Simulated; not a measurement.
Input:

Input:
```yaml
crystal:
  periodic: [false, false, false]
  atoms:
    - {symbol: Se, position_ang: [-0.00001182, 0.05762557, 0.00169855]}
    - {symbol: H, position_ang: [-1.06697200, -0.97993617, -0.02607717]}
    - {symbol: H, position_ang: [1.06737402, -0.97933327, -0.03167343]}
basis:
  gaussian:
    orbitals: cc-pVQZ
hamiltonian:
  xc: pbe
total_charge: 1
magnetization: {spin_polarized: true, initial_magnetization: 1}
correlation: {method: rpa, electrons: outside_noble_gas}
```

Predict the final energy.

-2401.00474 Eh (RPA@PBE/cc-pVQZ). The basis has 128 functions.
